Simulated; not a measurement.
The same ligand exchange along the group B, Ga, In.

Gas-phase electronic energies from the program, PBE0-D4/def2-TZVP geometries. CBS: MP2 limit from def2 TZ/QZ plus the TZ coupled-cluster correction, frozen cores. This one scheme is used for every species. Functionals use def2-TZVPP. B3LYP here is the variant with VWN-RPA as its local correlation; programs differ in this. def2 core potentials past Kr. For Ga, In outer-core shells are correlated without core-valence functions, which leaves a few kJ/mol of doubt a bond. Scalar relativity is left out up to krypton. Each species was taken in one conformer, which may not be the lowest.

| reaction | B3LYP-D4 (kcal/mol) |
| --- | --- |
| `COB(F)S` + dimethylamine → `CN(C)B(F)S` + CH₃OH | 2.7 |
| `C[O][Ga]([F])[SH]` + dimethylamine → `C[N](C)[Ga]([F])[SH]` + CH₃OH | 2.7 |
| `C[O][In]([F])[SH]` + dimethylamine → `C[N](C)[In]([F])[SH]` + CH₃OH | 3.4 |

Problem. Give the CCSD(T)/CBS values in the same order. (Estimate.)

Solution. Computed: 2.0, 1.6, 2.0 kcal/mol.

Largest T1 diagnostic: 0.016, for `C[O][In]([F])[SH]`.

Wall times of runs on species here: PBE0-D4/def2-TZVP vibrational analysis (4 runs), 29 s to 2 min each. They ran on 2 to 4 threads of AMD EPYC 7R13 or Intel Xeon at 2.8 GHz (where recorded), plus one NVIDIA H100 GPU for one of the runs. Some shared hosts and GPUs; development build.
